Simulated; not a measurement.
Am92+, 3 electrons, occupied as [He] 2s1.

Calculated with a radial shooting solver on a logarithmic mesh with Libxc functionals: scalar-relativistic Kohn-Sham, LB94 model potential, spin-polarised, spherical densities, finite nucleus; open shells are filled with parallel spins first (spin-orbit coupling, left out, can overturn this in heavy ions); Fermi nuclear charge, rms radius 5.9048 fm.

Energy parts (Ry):
| part | energy |
|---|---|
| kinetic | 31960.1406 |
| electron-nucleus | -55613.1063 |
| Hartree | 413.5300 |
(The LB94 potential has no energy functional, so no total or exchange-correlation energy is given.)

Orbitals (lengths in bohr, moments of r in powers of bohr; r(90%) holds 90 % of the orbital's charge):
[
 {"orbital": "1s up", "occ.": "1", "eigenvalue (Ry)": "-10258.46", "r(90%)": "0.0240"},
 {"orbital": "1s down", "occ.": "1", "eigenvalue (Ry)": "-10256.85", "r(90%)": "0.0241"},
 {"orbital": "2s down", "occ.": "0", "eigenvalue (Ry)": "-2621.007", "r(90%)": "0.0818"},
 {"orbital": "2s up", "occ.": "1", "eigenvalue (Ry)": "-2620.069", "r(90%)": "0.0819"}
]

The highest occupied level is 2s up at -35648 eV. The configuration is held as typed, so some empty levels lie below it. The spin density at the nucleus is 623905 e/bohr^3 (1s 5057, 2s 618848). The density falls to 0.001 e/bohr^3 at r = 0.21 bohr.

Cost: the calculation behind this took 0.07 s on one thread (processor not recorded).
